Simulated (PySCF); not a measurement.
Bonds: Cu1-S2 2.190 Å, Cu1-N11 1.809 Å, S2-C3 1.809 Å, S2-C4 1.809 Å, N11-C12 1.187 Å, C12-S13 1.602 Å. C3 carries H5, H6, H7; C4 carries H8, H9, H10.

Geometry: PBE0-D3(BJ)/def2-SVP; GIAO absolute shieldings from PySCF 2.14, gas phase, non-relativistic, averaged over equivalent atoms.

At PBE/pcSseg-1 (pcSseg-2 on Cu) (219 basis functions, 2.8 min wall time on 1 thread of an AMD EPYC, shared host):
```json
{"atoms": "Cu1", "σ (ppm)": "959.8"}
{"atoms": "S2", "σ (ppm)": "546.4"}
{"atoms": "S13", "σ (ppm)": "746.3"}
{"atoms": "C12", "σ (ppm)": "41.6"}
{"atoms": "C3/C4", "σ (ppm)": "153.6"}
{"atoms": "H5/H6/H7/H8/H9/H10", "σ (ppm)": "28.89"}
{"atoms": "N11", "σ (ppm)": "117.4"}
```

Q: Estimate the result of repeating the calculation with B3LYP/pcSseg-1 (pcSseg-2 on Cu).

A: 
| atoms | σ at B3LYP/pcSseg-1 (pcSseg-2 on Cu) | change |
| --- | --- | --- |
| Cu1 | 1084.0 | +124.2 |
| S2 | 559.2 | +12.8 |
| S13 | 752.9 | +6.6 |
| C12 | 31.0 | -10.6 |
| C3/C4 | 153.9 | +0.3 |
| H5/H6/H7/H8/H9/H10 | 29.09 | +0.20 |
| N11 | 115.7 | -1.7 |

The largest change is at Cu1 (Cu bonded to N, S). Cost: 219 basis functions, 82 s wall time on 1 thread of an AMD EPYC, shared host.
